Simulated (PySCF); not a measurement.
C₆H₆O₂.
Bonds: C1–C2, C2–O3 (double), C2–C4, C4–C5 (aromatic), C5–C6 (aromatic), C6–O7 (aromatic), O7–C8 (aromatic), C4–C8 (aromatic). Hydrogens: H9, H10, H11 on C1; H12 on C5; H13 on C6; H14 on C8.

Computed geometry: GFN2-xTB, gas phase.

Problem. List the bond lengths, angles and torsions at this level.

Solution. 
```
                 bond  length (Å)
                C1–C2       1.508
                C2=O3       1.210
                C2–C4       1.468
                C4–C5       1.427
                C5–C6       1.357
                C6–O7       1.347
                O7–C8       1.331
                C4–C8       1.374
C1–H9, C1–H10, C1–H11       1.087
               C5–H12       1.070
               C6–H13       1.072
               C8–H14       1.072
```

Bonds in one row agree within 0.01 Å and their mean is given. A selection of angles:
```
   angle  degrees
C1–C2–O3    122.8
C1–C2–C4    115.3
O3–C2–C4    121.9
C2–C4–C5    129.5
C2–C4–C8    125.4
C5–C4–C8    105.1
C4–C5–C6    105.9
C5–C6–O7    110.8
C6–O7–C8    107.3
C4–C8–O7    110.9
```

Torsions: C1–C2–C4–C5 0° (synperiplanar).

The 5 C–C bonds span 1.357 Å (C5–C6, aromatic) to 1.508 Å (C1–C2, drawn single), a spread of 0.151 Å. Of the pairs four or more bonds apart, C1···H12 is among the closest relative to their van der Waals radii: 2.89 Å, 100 % of the sum of Bondi's values. The C–O distances run from 1.210 Å (C2=O3, drawn double) to 1.347 Å (C6–O7, aromatic), a spread of 0.137 Å. The 5-membered ring C4–C5–C6–O7–C8 has internal angles of 105.1° to 110.9°; it is planar, 0.00 Å rms from its mean plane, widest ring torsion 0°. The 8 heavy atoms lie in one plane (0.000 Å rms).

Point group: Cs (tolerance 0.08 Å). Whether it is a minimum is left open (no frequencies). One conformer, not necessarily the lowest.

The PBE0/pcSseg-1 NMR shielding run behind this (14 atoms in its input) took 22 s on one thread (processor not recorded).
